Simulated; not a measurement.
Reactions of CH4F2OSi2 (`FC1(F)O[SiH2][SiH2]1`).

Isolated molecules relaxed with PBE0-D4/def2-TZVP; ΔE leaves out vibrations. CBS: MP2 limit from def2 TZ/QZ plus the TZ coupled-cluster correction, frozen cores. This one scheme is used for every species, atoms too. Functionals use def2-TZVPP. Open shells (•) are unrestricted, without spin–orbit coupling. Spin–orbit coupling would lower the free atoms: a little for C, F, O, Si. Each species was taken in one conformer, which may not be the lowest. Close contacts that the SMILES don't draw, and that count in the energies: H···Si 1.63 Å in `O[SiH]1[SiH2]C1(F)F`.

```csv
reaction,r2SCAN-D4 (kcal/mol),ωB97X-V (kcal/mol),PBE-D4 (kcal/mol),MP2/CBS(def2) (kcal/mol),CCSD(T)/CBS(def2) (kcal/mol)
`FC1(F)O[SiH2][SiH2]1` → `O=C([SiH3])[SiH](F)F`,-53.9,-53.5,-50.9,-62.4,-60.1
`FC1(F)O[SiH2][SiH2]1` + H₂ → `FC1O[SiH2][SiH2]1` + H–F,-6.9,-8.2,-8.4,-13.1,-12.0
`FC1(F)O[SiH2][SiH2]1` → `O[SiH]1[SiH2]C1(F)F`,27.6,31.6,23.8,27.8,27.1
`FC1(F)O[SiH2][SiH2]1` → C• + 2 F• + 4 H• + O• + 2 Si•,851.5,855.1,866.9,869.6,847.0
```

Largest T1 diagnostic: 0.015, for `O[SiH]1[SiH2]C1(F)F`.

Wall-clock times of runs on species here (2 to 10 atoms): PBE0-D4/def2-TZVP vibrational analysis (2 runs), 0.15 to 1.2 s each on 2 threads; CCSD(T)/def2-TZVPP single point (6 runs), 0.1 s to 5.2 min each on 2 to 4 threads. They ran on various AMD EPYC and Arm Neoverse processors (where recorded). Some hosts were shared, and the program was a development build.
